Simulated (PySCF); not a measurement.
Ranking problems on computed properties.

Each SMILES stands for a single optimised conformer of the isolated species (atoms past krypton carry core potentials, spin–orbit coupling is left out). Electronic properties by PySCF.

The conformers computed, where there is a choice (atom-mapped SMILES and torsion angles):
- `[NH2:1][BH:2][CH2:3][BH:4][F:5]`: N1–B2–C3–B4 82°, B2–C3–B4–F5 -93°, H–N1–B2–C3 -179°, H–N1–B2–C3 1°
- `[CH3:1][CH:2]([CH3:3])[SeH:4]`: H–Se4–C2–C1 64°
- `[CH3:1][CH2:2][Se:3][CH3:4]`: C1–C2–Se3–C4 -69°

The conformers of `CC(C)(C)[C@@H]1C[S][GeH2][S]1` aren't listed.

**Question.** Rank by HOMO–LUMO gap, lowest first (CAM-B3LYP/def2-SVPD at PBE0-D3(BJ)/def2-SVP geometries).
A. `[O]=[Mo]([Cl])([Cl])([Cl])[Cl]`
B. `FC1=C(Cl)[Se]C=C1`
C. `CC(C)(C)[C@@H]1C[S][GeH2][S]1`
D. `C1(=O)OCCO1`

**Answer.** A (5.36 eV), B (8.05 eV), C (8.62 eV), D (11.12 eV).

**Question.** Rank by lowest singlet excitation, lowest first (TDDFT CAM-B3LYP/def2-SVPD at PBE0-D3(BJ)/def2-SVP geometries).
A. `[O]=[Mo]([Cl])([Cl])([Cl])[Cl]`
B. `CC(C)(C)[C@@H]1C[S][GeH2][S]1`
C. `[CH3][Be][Cl]`
D. `O1CCOC1=O`

**Answer.** A (2.27 eV), B (5.16 eV), D (7.08 eV), C (7.73 eV).

**Question.** Give the two extremes of that set as wavelengths.

**Answer.** `[O]=[Mo]([Cl])([Cl])([Cl])[Cl]`: 545 nm; `[CH3][Be][Cl]`: 160 nm.

**Question.** Rank by vertical ionisation energy, lowest first (ΔSCF B3LYP/def2-SVPD at PBE0-D3(BJ)/def2-SVP geometries).
A. `[CH3][Sn]([CH3])([CH3])[F]`
B. `FBCBN`
C. `CC(C)[SeH]`
D. `CC[Se]C`

**Answer.** D (8.24 eV), C (8.73 eV), A (10.04 eV), B (10.37 eV).

**Question.** By how much do the two ends of that ranking differ?

**Answer.** By 2.13 eV, between `NBCBF` and `CC[Se]C`.

**Question.** Rank by smallest rotational constant, highest first (PBE0-D3(BJ)/def2-SVP).
A. `O=C1OCCO1`
B. `ClC1=NC=NS1`
C. `FC1=C(Cl)[Se]C=C1`
D. `[F][V]([F])([Cl])[Cl]` [radical]
E. `[H][Tc-2]([H])([H])([H])([H])([H])([H])([H])[H]`
F. `CC(C)[SeH]`

**Answer.** E (29.545 GHz), A (2.746 GHz), F (2.220 GHz), D (1.562 GHz), B (1.458 GHz), C (0.837 GHz).

**Question.** By how much do the two ends of that ranking differ?

**Answer.** By 28.708 GHz, between `[H][Tc-2]([H])([H])([H])([H])([H])([H])([H])[H]` and `Fc1cc[se]c1Cl`.

**Question.** Rank by lowest triplet excitation (Tamm–Dancoff), lowest first (TDA CAM-B3LYP/def2-SVPD at PBE0-D3(BJ)/def2-SVP geometries).
A. `[O]=[Mo]([Cl])([Cl])([Cl])[Cl]`
B. `Fc1cc[se]c1Cl`
C. `CC(C)(C)[C@@H]1C[S][GeH2][S]1`
D. `[CH3][Be][Cl]`
E. `O=C1OCCO1`

**Answer.** A (1.59 eV), B (3.36 eV), C (4.81 eV), E (6.59 eV), D (7.03 eV).

**Question.** Give the two extremes of that set in kJ/mol.

**Answer.** `[O]=[Mo]([Cl])([Cl])([Cl])[Cl]`: 153 kJ/mol; `[CH3][Be][Cl]`: 678 kJ/mol.

**Question.** Rank by static isotropic polarisability, highest first (CAM-B3LYP/def2-SVPD at PBE0-D3(BJ)/def2-SVP geometries).
A. `[CH3][Be][Cl]`
B. `O=C1OCCO1`
C. `FC1=C(Cl)[Se]C=C1`
D. `[O]=[Mo]([Cl])([Cl])([Cl])[Cl]`

**Answer.** D (109.8 au), C (83.3 au), B (44.1 au), A (41.3 au).

**Question.** By how much do the two ends of that ranking differ?

**Answer.** By 68.5 au, between `[O]=[Mo]([Cl])([Cl])([Cl])[Cl]` and `[CH3][Be][Cl]`.

Wall times: PBE0-D3(BJ)/def2-SVP geometry optimisation (6 runs, 5 to 12 atoms), 8.9 s to 1.7 min each; TDDFT B3LYP/def2-SVPD (4 runs, 11 to 14 atoms), 30 s to 2.9 min each; TDDFT CAM-B3LYP/def2-SVPD (5 runs, 6 to 23 atoms), 14 s to 9 min each. They ran on one thread of various Arm Neoverse and Intel Xeon processors (where recorded). This isn't a like-for-like benchmark. Some hosts were shared with other jobs, which can slow a run.
